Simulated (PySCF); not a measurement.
Someone meant to run MP2/STO-3G in PySCF on C$_{3}$H$_{6}$Cl (SMILES C[CH]CCl), doublet, at a GFN2-xTB geometry.

Input for PySCF:
```python
from pyscf import gto, scf, mp

mol = gto.Mole()
mol.atom = '''
C 
C  1 1.476168
C  1 1.425597 2 122.492156
H  1 1.078633 3 118.773334 2 167.702036
H  2 1.095321 1 110.458717 4 -67.746418
Cl 3 1.929652 1 109.408156 4 83.367042
H  2 106.524793 5 1.090564 1 -120.319173
H  2 1.087406 7 109.607815 5 116.647544
H  3 1.085671 1 114.961313 4 -163.561622
H  3 1.084754 9 112.711897 1 -134.874650
'''
mol.basis = 'sto-3g'
mol.spin = 1
mol.verbose = 4
mol.build()

mf = scf.UHF(mol)
mf.kernel()

pt = mp.MP2(mf)
pt.kernel()
print('E(MP2) = %.10f' % pt.e_tot)
```

Output, abridged:

```
PySCF version 2.14.0

[INPUT] verbose = 4
[INPUT] num. atoms = 10
[INPUT] num. electrons = 41
[INPUT] charge = 0
[INPUT] spin (= nelec alpha-beta = 2S) = 1
[INPUT] symmetry False subgroup None
[INPUT] Mole.unit = angstrom
[INPUT] Symbol           X                Y                Z      unit          X                Y                Z       unit  Magmom
[INPUT]  1 C      0.000000000000   0.000000000000   0.000000000000 AA    0.000000000000   0.000000000000   0.000000000000 Bohr   0.0
[INPUT]  2 C      1.476168000000   0.000000000000   0.000000000000 AA    2.789553233847   0.000000000000   0.000000000000 Bohr   0.0
[INPUT]  3 C     -0.765808098381   0.000000000000   1.202441168151 AA   -1.447167569914   0.000000000000   2.272284488707 Bohr   0.0
[INPUT]  4 H     -0.500255518074  -0.201377827660  -0.934152308702 AA   -0.945345921462  -0.380548941837  -1.765292022076 Bohr   0.0
[INPUT]  5 H      1.859018172820  -1.010366106624  -0.179761421886 AA    3.513035207219  -1.909315227062  -0.339699855128 Bohr   0.0
[INPUT]  6 Cl    -0.958724927110  -1.811111431198   1.839791403170 AA   -1.811727541032  -3.422504586034   3.476701878321 Bohr   0.0
[INPUT]  7 H     39.662228672890 -97.585972731995 -19.139859454278 AA   74.950749681634 -184.410762062745 -36.169092431253 Bohr   0.0
[INPUT]  8 H      2.300029667760   0.682623196035   0.194240401224 AA    4.346426150440   1.289970886781   0.367061160639 Bohr   0.0
[INPUT]  9 H     -0.283979154840   0.473213089512   2.052495143685 AA   -0.536642827734   0.894243137737   3.878653693565 Bohr   0.0
[INPUT] 10 H     -1.803425252613   0.295977261608   1.090909368334 AA   -3.407979813563   0.559315963538   2.061519932873 Bohr   0.0

nuclear repulsion = 140.899876909059
number of shells = 20
number of NR pGTOs = 90
number of NR cGTOs = 30
basis = sto-3g
ecp = {}

******** <class 'pyscf.scf.uhf.UHF'> ********
method = UHF
initial guess = minao
damping factor = 0
level_shift factor = 0
DIIS = <class 'pyscf.scf.diis.CDIIS'>
diis_start_cycle = 1
diis_space = 8
diis_damp = 0
SCF conv_tol = 1e-09
SCF conv_tol_grad = None
SCF max_cycles = 50
direct_scf = True
direct_scf_tol = 1e-13
number electrons alpha = 21  beta = 20
Set gradient conv threshold to 3.16228e-05
init E= -569.825461912078

cycle= 1 E= -569.868258083764  delta_E= -0.0428  |g|= 0.255  |ddm|= 2.68
cycle= 2 E= -569.944492802213  delta_E= -0.0762  |g|= 0.147  |ddm|= 0.785
cycle= 3 E= -569.957823795772  delta_E= -0.0133  |g|= 0.0358  |ddm|= 0.204
cycle= 4 E= -569.960369015619  delta_E= -0.00255  |g|= 0.0216  |ddm|= 0.122
cycle= 5 E= -569.96098504056  delta_E= -0.000616  |g|= 0.0108  |ddm|= 0.0501
cycle= 6 E= -569.961258635863  delta_E= -0.000274  |g|= 0.00473  |ddm|= 0.0472
cycle= 7 E= -569.961299763703  delta_E= -4.11e-05  |g|= 0.0016  |ddm|= 0.0185
cycle= 8 E= -569.961304876676  delta_E= -5.11e-06  |g|= 0.000282  |ddm|= 0.00735
cycle= 9 E= -569.961305053128  delta_E= -1.76e-07  |g|= 6.5e-05  |ddm|= 0.00122
cycle= 10 E= -569.961305059466  delta_E= -6.34e-09  |g|= 1.12e-05  |ddm|= 0.000212
cycle= 11 E= -569.961305059768  delta_E= -3.02e-10  |g|= 2.71e-06  |ddm|= 4.27e-05
Extra cycle  E= -569.96130505978  delta_E= -1.22e-11  |g|= 1.26e-06  |ddm|= 6.18e-06
converged SCF energy = -569.96130505978  <S^2> = 0.75  2S+1 = 2

******** <class 'pyscf.mp.ump2.UMP2'> ********
nocc = (np.int64(21), np.int64(20)), nmo = (30, 30)
E(UMP2) = -570.170795155522  E_corr = -0.209490095742136
E(SCS-UMP2) = -570.187065463323  E_corr = -0.225760403542723
E_corr(same-spin) = -0.0295704361705848
E_corr(oppo-spin) = -0.179919659571551
E(MP2) = -570.1707951555
```

**Question.** What went wrong, and how is it mended?

**Answer.** Distance and angle are swapped in row 7. The run ends without an error, but with the wrong result: -570.17080 Eh against -570.38989 Eh for the correct input (137.5 kcal/mol). Signs: nuclear repulsion 140.90 Eh in place of 150.00 Eh; <S^2> 0.75 in place of 0.79; MP2 correlation energy -0.2095 Eh in place of -0.1485 Eh. Mend: distance first, then angle.
```diff
 Cl 3 1.929652 1 109.408156 4 83.367042
-H  2 106.524793 5 1.090564 1 -120.319173
+H  2 1.090564 5 106.524793 1 -120.319173
 H  2 1.087406 7 109.607815 5 116.647544
```
